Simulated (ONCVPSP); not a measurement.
# Plane-wave convergence, ONCV potential for potassium

| Quantity | Value |
| --- | --- |
| Element | K (Z = 19) |
| Generator | ONCVPSP 4.0.1 |
| Type | optimised norm-conserving Vanderbilt (ONCV) |
| Functional | PBE |
| Relativity | scalar-relativistic |
| Frozen core | [Ne] |
| Valence charge | 9 |
| Reference configuration | 3s2 3p6 4s1 |
| Partial waves | 3s+4s: rc 2.10 bohr, ncon 4, nbas 7, qcut 6.6 1/bohr, 3 projectors, debl 2.9 Ha; 3p: rc 1.80 bohr, ncon 5, nbas 10, qcut 7.6 1/bohr, 1 projector; d scattering state at 0.07 Ha: rc 2.25 bohr, ncon 4, nbas 7, qcut 4.6 1/bohr, 1 projector |
| Local potential | polynomial inside 1.30 bohr (lpopt 5, dvloc0 2 Ha) |
| Core correction | polynomial model core, fcfact 0.7 |

Q: For each optimised wave give the share of its norm inside rc, the residual kinetic energy above qcut (Ha) and the cutoffs (Ha) for errors of 10, 1, 0.1 and 0.01 mHa per electron.

A:

```csv
wave,norm inside rc,residual KE,10 mHa,1 mHa,0.1 mHa,0.01 mHa
3s,0.939,7.6e-08,6.3,11.5,14.8,17.3
4s,0.031,6.5e-08,2.1,7.8,12.8,16.0
s projector 3,0.143,7.8e-06,10.4,15.7,18.9,21.9
3p,0.771,5.6e-07,8.6,11.5,14.1,22.1
d projector 1,0.380,2.5e-03,8.7,16.4,32.5,40.3
```

The occupied waves need 12 Ha and 15 Ha for 1 and 0.1 mHa.

Run time: the ONCVPSP run behind this took 2.8 s (wall time) on one thread (processor not recorded).
